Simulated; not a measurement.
Am, configuration [Rn] 5f7 7s1 6f1 (not the ground configuration). All-electron calculation, scalar-relativistic Kohn-Sham, PBE, spin-polarised, spherical densities, point nucleus; open shells are filled with parallel spins first (spin-orbit coupling, left out, can overturn this in heavy ions). Program: a radial shooting solver on a logarithmic mesh with Libxc functionals.

X-ray form factor f0, the Fourier transform of the density (f0(0) = 95):

sin(theta)/lambda (1/angstrom)  f0 (electrons)
0.05                                    92.662
0.1                                     89.425
0.15                                    85.066
0.2                                     80.347
0.25                                    75.661
0.3                                     71.230
0.4                                     63.481
0.5                                     57.139
0.6                                     51.832
0.8                                     43.328
1                                       36.867
1.25                                    30.641
1.5                                     25.645
2                                       18.524

The run behind this took 0.64 s of wall time on one thread (processor not recorded).
